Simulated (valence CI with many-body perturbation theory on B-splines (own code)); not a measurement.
## Hyperfine factors and g values of Bh⁸⁵⁺

Level of theory: valence CI with perturbative core correlation (CI+MBPT): four valence electrons over a frozen Dirac-Fock core [Ar], a basis of 7 s, 7 p, 8 d, 6 f, 4 g, 1 h functions for each j, with the one-electron correlation potential Σ1, the two-electron term Σ2, the three-electron term Σ3, Breit, model QED; selected CI, second order for the rest, scaled by the run's own slope (own B-spline code, finite nucleus).

No measured spectrum was set against this ion. As an estimate, large intervals hold to a few tenths of a per cent, small ones and those within an open d or f shell to about a per cent. Excitations out of the core, of the other parity, are not computed and may begin above about 400 eV (a cautious bound); beyond it only levels of the ground parity were kept, without lifetimes. Only levels of the ground parity were solved; by the run's estimate the other parity begins above the list, which can be wrong where configurations are misplaced.

A/g_I is the dipole constant over the nuclear g factor μ/I (μ in nuclear magnetons, uniformly magnetised nucleus), B/Q the quadrupole constant per barn. Both hold the static response of the core; the bare values leave it out. Large factors of s and p1/2 electrons are usually good to 5 to 10 %; those of open d and f shells near neutrality can be off by tens of per cent, and small factors of p3/2, d and f electrons come from cancelling terms and can be off by a factor of two or in sign, in half-filled shells by more. B is blank for J = 1/2, where it vanishes, and for nearly pure S terms. Energies count from the lowest level. Levels with J = 0 are left out.

Levels are named by their leading jj configuration (3d3/2^4 stands for four electrons in 3d with j = 3/2), which in mixed levels can hold well under half, so a name can repeat and another be missing.

```tsv
Level	E (eV)	g	A/g_I (MHz)	A/g_I bare	B/Q (MHz/b)	B/Q bare
(3d3/2^3 3d5/2) J=1	394.70	1.476	-55200	-48800	60100	59500
(3d3/2^3 3d5/2) J=4	409.84	1.027	244000	246000	-6900	-9460
(3d3/2^3 3d5/2) J=2	419.94	1.143	166000	169000	301000	301000
(3d3/2^3 3d5/2) J=3	424.27	1.063	221000	224000	237000	236000
```

Cost: the run behind this took 18 s of wall time on one thread of Intel Xeon at 2.3 GHz. The host was shared with other jobs, which can slow a run.
